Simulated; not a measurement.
Md+, 100 electrons, occupied as [Hg] 5f13 6p4 7s1 7p2 (not the ground configuration). Calculated with a radial shooting solver on a logarithmic mesh with Libxc functionals: scalar-relativistic Kohn-Sham, PBE, spin-polarised, spherical densities, finite nucleus; open shells are filled with parallel spins first (spin-orbit coupling, left out, can overturn this in heavy ions); Fermi nuclear charge, rms radius 5.89 fm (estimated from 0.836 A^(1/3) + 0.57 fm).

X-ray form factor f0, the Fourier transform of the density (f0(0) = 100):

sin(theta)/lambda (1/angstrom)  f0 (electrons)
0.05                                    98.458
0.1                                     94.812
0.15                                    90.527
0.2                                     86.130
0.25                                    81.638
0.3                                     77.109
0.4                                     68.533
0.5                                     61.222
0.6                                     55.223
0.8                                     46.139
1                                       39.570
1.25                                    33.361
1.5                                     28.345
2                                       20.617

The run behind this took 0.42 s on one thread of Intel Xeon Platinum 8488C. The host was shared with other jobs, which can slow a run.
